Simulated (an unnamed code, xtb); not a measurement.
## Isomers of C5H8SSe in order of energy

9 gas-phase structures of C5H8SSe, from a drawn sample of its isomers (lower ones may exist). Each was relaxed with GFN2-xTB; where two conformers were screened, the lower at r2SCAN-D4/def2-SVP is listed:

A. `CSC1=CC[Se]C1`, a singlet
B. `CS[C@@H]1CC=C[Se]1`, a singlet
C. `C[Se]C1=CCCS1`, a singlet
D. `S=C1CC[C@H]([SeH])C1`, a singlet
E. `C=C1SCCC[Se]1`, a singlet
F. `S[C@@H]1CC=C[Se]C1`, a singlet
G. `CSC1=CCC[Se]1`, a singlet
H. `C[C@@H]1C[Se]C=CS1`, a singlet
I. `CC(=S)/C=C/C[SeH]`, a singlet

**Question.** Make a reasoned guess at their ranking by r2SCAN-D4/def2-SVP single-point energy.

**Answer.** Calculated order at r2SCAN-D4/def2-SVP: D (0.0), F (9.0), H (9.0), A (21.5), G (24.9), C (25.4), B (32.7), E (34.5), I (49.3) kJ/mol. Less than 1 kcal/mol parts F and H; A and G; G and C; B and E, so the order within those pairs means little.

Energies above the lowest of each column, in kJ/mol; the last columns are at B3LYP-D3(BJ)/def2-SVP geometries and were run for some of them only (a dash: not run or not comparable):

```
structure  GFN2-xTB  HF/STO-3G  r2SCAN-D4/def2-SVP  B3LYP-D3(BJ)/def2-SVP  CCSD(T)/def2-SVP + ΔMP2/def2-TZVPP
        D       0.0       53.0                 0.0                    0.0                                 0.0
        F      33.6       41.1                 9.0                    4.8                                 0.6
        H      39.1       12.7                 9.0                    5.8                                 0.3
        A      43.9        8.4                21.5                   16.2                                 4.7
        G      46.0        5.4                24.9                   21.5                                   –
        C      38.8        0.0                25.4                   18.2                                 6.7
        B      56.7       34.2                32.7                      –                                   –
        E      66.7       37.3                34.5                      –                                   –
        I      89.5      229.9                49.3                      –                                   –
```

CCSD(T)/def2-SVP + ΔMP2/def2-TZVPP puts D lowest of those it was run on, with F and H within 1 kcal/mol; HF/STO-3G picks C. CCSD(T)/def2-SVP + ΔMP2/def2-TZVPP orders those it was run on as D (0.0), H (0.3), F (0.6), A (4.7), C (6.7) kJ/mol. Less than 1 kcal/mol parts D and H; H and F; F and A; A and C, so the order within those pairs means little. Flexible structures stand in one conformer each, not always the lowest. Frequencies (GFN2-xTB) were run for A, C, D, F, H alone. The ΔMP2 step shifts differences by up to 31.1 kJ/mol, which makes them less sure. ΔMP2 is the change of the MP2 energy from the smaller to the larger basis.

Over these structures GFN2-xTB departs from r2SCAN-D4/def2-SVP by 7.9 kJ/mol on average once a common shift is removed. The r2SCAN-D4/def2-SVP energy: about 2.9 s on a shared host (unnamed code).

Hardware for the timed runs behind this: 4 threads of Arm Neoverse V1. The machines were shared with other jobs. The unnamed code was a development build.
